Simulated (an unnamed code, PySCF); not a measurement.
C$_{3}$H$_{9}$AlIN (SMILES C[N](C)[Al]([CH3])[I]), singlet, geometry from GFN2-xTB (such geometries of metal compounds can be far from the true shape) (all electrons, no relativity), with bond 14-9 at 1.4 times its length. Base run: CASSCF(4,3)/STO-3G (PySCF).

The PySCF input:
```python
from pyscf import gto, scf, mcscf
import numpy

mol = gto.M(
    atom='''
Al   -0.327995    0.070284    0.977172
I     1.020230   -0.736632   -1.000406
C    -0.016020   -0.690791    2.780450
H    -0.907321   -1.172846    3.194739
H     0.294604    0.064810    3.509155
H     0.773756   -1.449587    2.748251
N    -1.550511    1.342563    0.642358
C    -1.865926    1.971862   -0.629051
C    -2.370688    1.864845    1.721778
H    -2.914366    1.801792   -0.901079
H    -1.697958    3.054361   -0.582875
H    -1.232455    1.556025   -1.413748
H    -2.220304    2.943574    1.846694
H    -3.861979    1.622645    1.451473
H    -2.098929    1.364401    2.652850
''',
    basis='sto-3g',
    charge=0,
    spin=0,
    verbose=3,
)

mf = scf.RHF(mol)
mf.kernel()
mc = mcscf.CASSCF(mf, 3, 4)
mc.fix_spin_(ss=0.0)
mc.kernel()
occ = numpy.linalg.eigvalsh(mc.fcisolver.make_rdm1(mc.ci, mc.ncas, mc.nelecas))[::-1]
ss = mc.fcisolver.spin_square(mc.ci, mc.ncas, mc.nelecas)[0]
print('natural occupations', occ.round(4), ' <S^2>', round(ss, 4))
```

Programs used: unnamed code, PySCF; a row that names a program was run with it.

The base run was repeated with changes; each row names its change, and settings that it needs were set with it.

| change | ΔE vs base (kcal/mol) | natural occupations | <S^2> of the state | outcome |
|---|---|---|---|---|
| base | 0.000 | 2.00 1.99 0.01 | 0.00 | converged |
| code = unnamed | ? | - | - | converged |
| active space = 8 electrons, 6 orbitals | -8.88 | 2.00 2.00 1.98 1.98 0.02 0.02 | 0.00 | converged |
| solver = newton | -0.006 | 2.00 1.99 0.01 | 0.00 | converged |
| active space = 6 electrons, 6 orbitals | ? | ? | 0.00 | converged |
| code = unnamed; correction = SC-NEVPT2, all electrons | ? | - | - | converged |
| active space = 10 electrons, 9 orbitals | -39.01 | 2.00 1.98 1.98 1.98 1.91 0.09 0.02 0.02 0.01 | 0.00 | converged |
| fix_spin_ = off | 0.000 | 2.00 1.99 0.01 | 0.00 | converged |
| orbitals = fixed (CASCI); correction = SC-NEVPT2 | -157.6 | 2.00 2.00 0.00 | 0.00 | converged |
| active space = 6 electrons, 4 orbitals | - | - | - | not converged |
| correction = SC-NEVPT2 | -157.1 | 2.00 1.99 0.01 | 0.00 | converged |

Problem. What belongs in the gaps?

Solution. 
- code = unnamed, ΔE vs base (kcal/mol): -19.07
- active space = 6 electrons, 6 orbitals, ΔE vs base (kcal/mol): -32.77
- active space = 6 electrons, 6 orbitals, natural occupations: 1.99 1.98 1.91 0.09 0.02 0.01
- code = unnamed; correction = SC-NEVPT2, all electrons, ΔE vs base (kcal/mol): -166.2

Active orbitals are taken around the Fermi level unless the row says otherwise; CASSCF can end in different local minima, and two programs can end on different orbitals. Here the base run is such a higher local minimum: the unnamed code ends 19.07 kcal/mol lower with an active space of the same size, so the two unnamed-code values reflect which orbitals each run ended on, not a systematic difference between the programs. The base also lacks the pair with occupations 1.91 and 0.09, as expected for the stretched C–H bond, that the (6,6) and (10,9) runs find.
